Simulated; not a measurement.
Reaction (formal exchange of groups at a C–B bond): `BCC(C)C` + `C=C` → `C=CCC(C)C` + BH₃

Computed with an electronic-structure code on PBE0-D4/def2-TZVP structures; ΔE is electronic, products minus reactants. CCSD(T)/CBS adds triple-zeta CCSD(T) − MP2 to the extrapolated MP2 energy (def2 sets, frozen cores). This one scheme is used for every species. Functionals use def2-TZVPP. One conformer a species, not always the lowest.

`BCC(C)C`:

Cartesian coordinates in Å:
```
B -0.796 -0.019 2.111
C -0.908 -0.237 0.582
C 0.373 -0.258 -0.247
C 0.119 -0.747 -1.665
C 1.021 1.119 -0.255
H -1.774 0.220 2.761
H 0.250 -0.148 2.686
H -1.404 -1.228 0.537
H -1.654 0.432 0.132
H 1.070 -0.955 0.237
H 1.042 -0.776 -2.250
H -0.581 -0.083 -2.182
H -0.313 -1.751 -1.669
H 0.354 1.855 -0.717
H 1.956 1.117 -0.820
H 1.243 1.460 0.760
```

`C=C`:

Cartesian coordinates in Å:
```
C -0.335 0.358 -0.443
C 0.335 -0.358 0.443
H -0.431 0.042 -1.476
H -0.817 1.292 -0.174
H 0.431 -0.042 1.477
H 0.818 -1.292 0.174
```

`C=CCC(C)C`:

```xyz
18

C     0.897    1.381   -1.981
C     0.251    1.311   -0.825
C    -0.889    0.392   -0.539
C    -0.607   -0.661    0.546
C    -0.296   -0.028    1.895
C     0.496   -1.618    0.121
H     0.621    0.751   -2.821
H     1.719    2.071   -2.133
H     0.563    1.967   -0.015
H    -1.754    0.987   -0.219
H    -1.180   -0.118   -1.463
H    -1.532   -1.239    0.656
H     0.651    0.518    1.870
H    -1.079    0.671    2.201
H    -0.209   -0.793    2.671
H     1.443   -1.088   -0.013
H     0.255   -2.107   -0.826
H     0.649   -2.396    0.873
```

BH₃:

Cartesian coordinates in Å:
```
B 0.000 0.000 0.000
H 0.897 0.570 0.543
H -0.248 0.230 -1.145
H -0.649 -0.801 0.602
```

```json
{"species": "`BCC(C)C`", "r2SCAN-D4 energy (Eh)": "-183.82145"}
{"species": "`C=C`", "r2SCAN-D4 energy (Eh)": "-78.56290"}
{"species": "`C=CCC(C)C`", "r2SCAN-D4 energy (Eh)": "-235.78195"}
{"species": "BH₃", "r2SCAN-D4 energy (Eh)": "-26.58650"}
```

Problem. Work out ΔE.

Solution. ΔE = (-235.78195) + (-26.58650) − (-183.82145) − (-78.56290) = 0.01590 Eh = +41.7 kJ/mol. CCSD(T)/CBS gives +36.2 kJ/mol.

Largest T1 diagnostic among the species: 0.011.

From PBE to PBE0 (25 % exact exchange), in def2-TZVPP and without D4, ΔE moves by −3.0 kJ/mol. The D4 term adds −6.7 kJ/mol with B3LYP and −4.0 kJ/mol with PBE0; it sums over pairs of atoms, weighted by their polarisabilities, and B3LYP, whose exchange is more repulsive, gets the larger term.

B3LYP here is the variant with VWN-RPA as its local correlation; programs differ in this.

Wall times of runs on species here (4 to 18 atoms): PBE0-D4/def2-TZVPP single point (4 runs), 0.45 to 3.7 s each on 2 to 4 threads, plus one NVIDIA H100 GPU for one of the runs; r2SCAN-D4/def2-TZVPP single point (4 runs), 0.9 to 6.5 s each on 2 to 4 threads, plus one NVIDIA H100 GPU for one of the runs; PBE0-D4/def2-TZVP relaxation (4 runs), 2 to 39 s each on 2 to 4 threads, plus one NVIDIA H100 GPU for one of the runs; CCSD(T)/def2-TZVPP single point (4 runs), 0.85 s to 16 min each on 2 to 4 threads, plus one NVIDIA H100 GPU for one of the runs; PBE0-D4/def2-TZVP vibrational analysis (3 runs), 3.5 s to 4.3 min each on 2 to 4 threads. They ran on AMD EPYC 7R13 or Arm Neoverse V1 (where recorded). Some hosts and some GPUs were shared with other jobs. The program was a development build.
